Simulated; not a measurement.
Yb21+, 49 electrons, occupied as [Kr] 4d10 4f3. Calculated with a radial shooting solver on a logarithmic mesh with Libxc functionals: Dirac Kohn-Sham, LDA (Slater exchange, Perdew-Wang correlation), spin-unpolarised, spherical densities, point nucleus; open shells fill j = l - 1/2 first.

X-ray form factor f0, the Fourier transform of the density (f0(0) = 49):

| sin(theta)/lambda (1/angstrom) | f0 (electrons) |
|---|---|
| 0.05 | 48.872 |
| 0.1 | 48.492 |
| 0.15 | 47.869 |
| 0.2 | 47.019 |
| 0.25 | 45.962 |
| 0.3 | 44.724 |
| 0.4 | 41.820 |
| 0.5 | 38.550 |
| 0.6 | 35.155 |
| 0.8 | 28.769 |
| 1 | 23.677 |
| 1.25 | 19.362 |
| 1.5 | 16.681 |
| 2 | 13.194 |

Time and hardware: the calculation behind this took 0.12 s of wall time on one thread (processor not recorded).
